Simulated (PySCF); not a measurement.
## Predicted spectroscopic data

PySCF calculation with NMR shieldings at PBE0/pcSseg-1/GIAO and GFN2-xTB structure; single conformer, no solvent, no relativistic terms, rapidly exchanging positions averaged.

Shifts are taken against calculated references (same method and geometry level): ¹H (31.72 ppm) and ¹³C (186.93 ppm) vs TMS. Splittings of carbon signals by F and P are missing where no couplings were computed. Where no couplings were computed, multiplicities follow the n + 1 count of equivalent neighbours, and m marks all less simple cases (inequivalent or close neighbours, rings, F or P nearby). Shifts are as computed. Against solution values, carbons near 30 ppm lie about +3 ppm off and those near 130 ppm about +5 ppm. Of 1211 compounds with measured shifts, 218 miss one by over three times the rms of a fit or turn the order of signals round; such compounds aren't used in these exercises.

Compound 1 (C8H12NP). ¹H NMR (400 MHz, computed): δ 8.05 (m, 1H), 7.36 (m, 1H), 3.46 (m, 1H), 2.78 (m, 2H), 1.24 (t, 3H), 1.02 (m, 2H), 0.90 (m, 2H). ¹³C{¹H} NMR (computed): δ 161.1 (C), 160.8 (CH), 132.4 (CH), 33.6 (CH), 28.5 (CH2), 25.3 (CH3), 9.5 (CH2). Structure: `CCc1cn(C2CC2)cp1`.

Compound 2 (C5H12OSi). ¹H NMR (400 MHz, computed): δ 4.29 (t, 2H), 2.74 (q, 2H), 1.07 (m, 3H), 1.06 (t, 3H), 0.95 (m, 2H). ¹³C{¹H} NMR (computed): δ 247.5, 51.0, 10.7, 8.2, 3.8. Structure: `CCC([SiH2]CC)=O`.

Timing: of two timed runs behind this (PBE0/pcSseg-1 NMR shielding; inputs of 19 to 22 atoms), the shorter took 30 s of wall time and the longer 61 s, on one thread of Arm Neoverse V2 (where recorded). Some hosts were shared with other jobs, which can slow a run.
